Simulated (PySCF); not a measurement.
CH₃Mg (SMILES [CH3][Mg]), doublet, at a GFN2-xTB geometry (such geometries of metal compounds can be far from the true shape) (the spin is typed, not shown lowest).

Here is a job for PySCF.
```python
from pyscf import gto, scf, mcscf
import numpy

mol = gto.Mole()
mol.atom = '''
    Mg   -0.69844116   -0.41544249   -0.56530309
    C     0.83911434    0.49911685    0.67916091
    H     1.38690743   -0.26111309    1.24713351
    H     0.39746036    1.20199386    1.39437093
    H     1.56224005    1.04972799    0.06716722
'''
mol.basis = '6-31g*'
mol.spin = 1
mol.verbose = 4
mol.build()

mf = scf.ROHF(mol)
mf.kernel()
mc = mcscf.CASSCF(mf, 7, 5)
mc.kernel()
occ = numpy.linalg.eigvalsh(mc.fcisolver.make_rdm1(mc.ci, mc.ncas, mc.nelecas))[::-1]
ss = mc.fcisolver.spin_square(mc.ci, mc.ncas, mc.nelecas)[0]
print('natural occupations', occ.round(4), ' <S^2>', round(ss, 4))
```

Predict the natural occupations of the active orbitals from CASSCF(5,7)/6-31G* (PySCF).

1.97, 1.97, 1.00, 0.03, 0.02, 0.01, 0.00

Give the nuclear repulsion energy at the level CASSCF(5,7)/6-31G*.

33.9564 Eh

Give the number of basis functions at the level CASSCF(5,7)/6-31G*.

38

What is the computed total energy (CASSCF(5,7)/6-31G*)?

-239.2215 Eh

These values belong to the state on which the SCF converged, which isn't shown to be the lowest.
